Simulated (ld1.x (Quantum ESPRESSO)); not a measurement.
# Sm TM: all-electron and pseudo phase curves

* Element: samarium
* Generator: ld1.x (Quantum ESPRESSO) 7.5
* Type: norm-conserving Troullier–Martins (Kleinman–Bylander form)
* Functional: PBE
* Relativity: scalar-relativistic
* Frozen core: [Kr] 4d10
* Valence charge: 16
* Reference configuration: 4f6 5s2 5p6 5d0 6s2 6p0
* Partial waves: 5s (bound): rc 1.35 bohr; 5p (bound): rc 2.75 bohr; 5d (bound, empty): rc 3.80 bohr; 4f (bound): rc 0.85 bohr
* Local potential: the f channel
* Core correction: none

Occupied shells without a wave of their own: 6s. They enter only through the test configuration that unscreens the potential.

The phase is arctan(r·u′/u) with u = r·R(r), unwrapped; energies in Ry, scanned from -5 to 5 Ry. A pole is an energy at which the radial function vanishes at the test radius. The pseudo phase is shifted by a multiple of π to meet the all-electron one at the reference energy, and phase errors are pseudo minus all-electron; the curves can meet again beyond the range given. Levels narrower than the energy grid can be missing from the lists of poles.

```json
{"channel": "s", "radius (bohr)": "4.12", "reference energy (Ry)": "-3.18", "poles, all-electron": "-3.17, 0.51, 4.10", "poles, pseudo": "-3.17, 0.51, 4.08", "unbroken range about the reference energy with phases within 0.05 rad": "the whole range", "phase error 1 Ry above the reference energy (rad)": "+0.000"}
{"channel": "p", "radius (bohr)": "4.12", "reference energy (Ry)": "-1.71", "poles, all-electron": "-1.69, 1.20", "poles, pseudo": "-1.69, 1.04, 3.20", "unbroken range about the reference energy with phases within 0.05 rad": "below -0.1", "phase error 1 Ry above the reference energy (rad)": "-0.002"}
{"channel": "d", "radius (bohr)": "4.12", "reference energy (Ry)": "-0.12", "poles, all-electron": "0.11, 2.55", "poles, pseudo": "0.11, 2.67", "unbroken range about the reference energy with phases within 0.05 rad": "below 0.9", "phase error 1 Ry above the reference energy (rad)": "+0.034"}
{"channel": "f", "radius (bohr)": "4.12", "reference energy (Ry)": "-0.18", "poles, all-electron": "-0.17, 1.78, 4.64", "poles, pseudo": "-0.17, 1.78, 4.66", "unbroken range about the reference energy with phases within 0.05 rad": "below 3.0", "phase error 1 Ry above the reference energy (rad)": "+0.002"}
```

Note: ghost states, extra bound levels that the all-electron valence spectrum of the same l lacks: s at -1225.5 eV, p at -651.8 eV, d at -306.9 eV, s at -173.0 eV. A true bound ghost makes a file unfit for plane-wave use.

Phases in the s channel:

```json
{"E (Ry)": "-5.00", "all-electron": "1.457", "pseudo": "1.457"}
{"E (Ry)": "-4.74", "all-electron": "1.453", "pseudo": "1.453"}
{"E (Ry)": "-4.48", "all-electron": "1.449", "pseudo": "1.449"}
{"E (Ry)": "-4.22", "all-electron": "1.445", "pseudo": "1.445"}
{"E (Ry)": "-3.96", "all-electron": "1.440", "pseudo": "1.440"}
{"E (Ry)": "-3.70", "all-electron": "1.435", "pseudo": "1.435"}
{"E (Ry)": "-3.44", "all-electron": "1.428", "pseudo": "1.428"}
{"E (Ry)": "-3.18", "all-electron": "-1.455", "pseudo": "-1.461"}
{"E (Ry)": "-2.92", "all-electron": "-1.725", "pseudo": "-1.725"}
{"E (Ry)": "-2.66", "all-electron": "-1.735", "pseudo": "-1.735"}
{"E (Ry)": "-2.40", "all-electron": "-1.746", "pseudo": "-1.746"}
{"E (Ry)": "-2.14", "all-electron": "-1.760", "pseudo": "-1.760"}
{"E (Ry)": "-1.88", "all-electron": "-1.777", "pseudo": "-1.777"}
{"E (Ry)": "-1.62", "all-electron": "-1.801", "pseudo": "-1.801"}
{"E (Ry)": "-1.36", "all-electron": "-1.834", "pseudo": "-1.834"}
{"E (Ry)": "-1.10", "all-electron": "-1.886", "pseudo": "-1.886"}
{"E (Ry)": "-0.84", "all-electron": "-1.981", "pseudo": "-1.981"}
{"E (Ry)": "-0.58", "all-electron": "-2.221", "pseudo": "-2.221"}
{"E (Ry)": "-0.32", "all-electron": "-3.200", "pseudo": "-3.200"}
{"E (Ry)": "-0.06", "all-electron": "-4.307", "pseudo": "-4.307"}
{"E (Ry)": "0.20", "all-electron": "-4.583", "pseudo": "-4.583"}
{"E (Ry)": "0.46", "all-electron": "-4.696", "pseudo": "-4.696"}
{"E (Ry)": "0.72", "all-electron": "-4.767", "pseudo": "-4.768"}
{"E (Ry)": "0.98", "all-electron": "-4.828", "pseudo": "-4.829"}
{"E (Ry)": "1.24", "all-electron": "-4.897", "pseudo": "-4.897"}
{"E (Ry)": "1.50", "all-electron": "-4.999", "pseudo": "-5.000"}
{"E (Ry)": "1.76", "all-electron": "-5.213", "pseudo": "-5.217"}
{"E (Ry)": "2.02", "all-electron": "-5.935", "pseudo": "-5.956"}
{"E (Ry)": "2.28", "all-electron": "-7.147", "pseudo": "-7.160"}
{"E (Ry)": "2.54", "all-electron": "-7.524", "pseudo": "-7.529"}
{"E (Ry)": "2.80", "all-electron": "-7.660", "pseudo": "-7.663"}
{"E (Ry)": "3.06", "all-electron": "-7.731", "pseudo": "-7.732"}
{"E (Ry)": "3.32", "all-electron": "-7.775", "pseudo": "-7.776"}
{"E (Ry)": "3.58", "all-electron": "-7.807", "pseudo": "-7.808"}
{"E (Ry)": "3.84", "all-electron": "-7.832", "pseudo": "-7.834"}
{"E (Ry)": "4.10", "all-electron": "-7.854", "pseudo": "-7.856"}
{"E (Ry)": "4.36", "all-electron": "-7.874", "pseudo": "-7.876"}
{"E (Ry)": "4.62", "all-electron": "-7.894", "pseudo": "-7.896"}
{"E (Ry)": "4.88", "all-electron": "-7.915", "pseudo": "-7.918"}
```

Timing: the run behind this took 2.9 s (wall time) on one thread (processor not recorded).
